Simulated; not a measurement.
Gas-phase electronic energies from the program, PBE0-D4/def2-TZVP geometries. CBS: MP2 limit from def2 TZ/QZ plus the TZ coupled-cluster correction, frozen cores. DFT in def2-TZVPP. B3LYP here is the variant with VWN-RPA as its local correlation; programs differ in this. Elements past krypton have def2 core potentials. For Sb outer-core shells are correlated without core-valence functions, which leaves a few kJ/mol of doubt a bond. Each species was taken in one conformer, which may not be the lowest.

`[SiH3][SiH2]CS` + `C[S][SbH2]` → `SC[SiH2][SbH2]` + `CS[SiH3]`  (redistribution)

Problem. Is it downhill or uphill in electronic energy at CCSD(T)/CBS, and by how much? (An estimate is asked.)

Solution. Computed: Downhill: ΔE = -0.54 eV.

Problem. What do these levels give: B3LYP-D4, ωB97X-V, PBE, B3LYP, HF/def2-TZVPP, CCSD/def2-TZVPP, CCSD(T)/def2-TZVPP, HF/def2-QZVPP, SCS-MP2/def2-QZVPP, HF/CBS(def2), MP2/CBS(def2), CCSD/CBS(def2)? (An estimate is asked.)

Solution. Computed: B3LYP-D4 -0.47, ωB97X-V -0.51, PBE -0.45, B3LYP -0.46, HF/def2-TZVPP -0.53, CCSD/def2-TZVPP -0.54, CCSD(T)/def2-TZVPP -0.53, HF/def2-QZVPP -0.52, SCS-MP2/def2-QZVPP -0.57, HF/CBS(def2) -0.52, MP2/CBS(def2) -0.62, CCSD/CBS(def2) -0.54 eV.

Largest T1 diagnostic among the species: 0.013.

From PBE to PBE0 (25 % exact exchange), in def2-TZVPP and without D4, ΔE moves by −0.05 eV.

Wall times of runs on species here (8 to 12 atoms): PBE0-D4/def2-TZVPP single point (4 runs), 1.2 to 6 s each; wB97X-V/def2-TZVPP single point (4 runs), 3.5 to 12 s each; PBE0-D4/def2-TZVP relaxation (4 runs), 6.5 to 77 s each; PBE0-D4/def2-TZVP vibrational analysis (2 runs), 39 s to 2.2 min each. They ran on 2 to 4 threads of various Arm Neoverse and Intel Xeon processors. The hosts were shared, and the program was a development build.
